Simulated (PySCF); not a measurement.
Structure problem from calculated spectra and properties.

Elements present: C, H and O. Monoisotopic mass: 122.0732 u.

| Item | Value |
| --- | --- |
| Polarisability | 91.8 au [B3LYP/def2-SVPD] |
| UV, strongest line | among the 10 lowest singlet transitions: S10 at 7.64 eV (162 nm, f = 0.035) [TDDFT B3LYP/def2-SVPD] |
| Rotational structure | rotational constants A, B, C: 3.150, 1.342, 1.049 GHz [PBE0-D3(BJ)/def2-SVP] |
| NMR, other nuclei | isotropic shieldings of nuclei other than C and H, by class: 293 (1 O) ppm [GIAO PBE0/pcSseg-1] |
| UV, first state | lowest singlet excitation: 6.53 eV (190 nm, f = 0.000) [TDDFT B3LYP/def2-SVPD] |
| Valence photoelectron | vertical ionisation energy: 9.43 eV [ΔSCF B3LYP/def2-SVPD] |
| Dipole | 2.27 D [B3LYP/def2-SVPD] |
| 13C NMR | chemical shifts (computed TMS as zero) by class: 88.8 (1 C), 75.2 (1 C), 53.9 (1 C), 49.5 (1 C), 31.4 (1 C), 27.3 (1 C), 25.5 (1 C), 23.6 (1 C) ppm [GIAO PBE0/pcSseg-1] |
| Triplet | lowest triplet excitation (Tamm–Dancoff): 5.37 eV [TDA B3LYP/def2-SVPD] |

Gas-phase values; electronic properties from PySCF, density fitting. Levels stand in brackets. Geometry: PBE0-D3(BJ)/def2-SVP, one conformer, isolated molecule. NMR values are class means; diastereotopic atoms form classes of their own.

**Question.** Which formula fits the mass and the elements?

**Answer.** C8H10O (calculated 122.0732). No other formula that holds each of these elements comes within 0.0003 u with a fitting electron parity and a possible valence count.

**Question.** What is the compound? Reason from the data.

**Answer.** Numbering: `[CH:1]#[C:2][C@@H:3]1[CH2:4][CH2:5][CH2:6][C@@H:7]2[O:8][C@H:9]12`. Its formula, C8H10O, gives 4 degrees of unsaturation: 2 rings and 2 π bonds in the structure found. 8 carbons fall into 8 classes; from least to most shielded: alkyne carbon [C2] (88.8 ppm), terminal alkyne carbon [C1] (75.2 ppm), ring sp3 carbon bound to oxygen [C9] (53.9 ppm), ring sp3 carbon bound to oxygen [C7] (49.5 ppm), propargylic carbon [C3] (31.4 ppm), ring CH2 carbon [C4] (27.3 ppm), ring CH2 carbon [C6] (25.5 ppm), ring CH2 carbon [C5] (23.6 ppm). The other shieldings belong to: 293 ppm, epoxide oxygen [O8]. The first electron is taken from the HOMO, whose largest Löwdin shares are 0.27 on the terminal alkyne carbon, 0.24 on the epoxide oxygen, 0.24 on the alkyne carbon and 0.07 on the propargylic carbon. The optimised geometry has point group C1 and is an asymmetric top. Structure: `C#C[C@@H]1CCC[C@@H]2O[C@H]12`. Computed isomers that give other values at the same levels: `COc1ccc(C)cc1` (rotational constant A: 4.812 GHz; this holds for the one conformer computed); `CCOc1ccccc1` (rotational constant A: 4.883 GHz; this holds for the one conformer computed); `COCc1ccccc1` (rotational constant A: 3.651 GHz; this holds for the one conformer computed). The assignments are read from this structure; whether some other isomer fits the data as well wasn't checked. The mirror image fits equally.

Wall-clock times with 19 atoms in the input: PBE0/pcSseg-1 NMR shielding, 69 s; PBE0-D3(BJ)/def2-SVP geometry optimisation (4 runs), 74 s to 3.4 min each; TDDFT B3LYP/def2-SVPD, 16 min. They ran on one thread of AMD EPYC 7B13 (where recorded). Each time covers all that its run computed. Some hosts were shared with other jobs, which can slow a run.
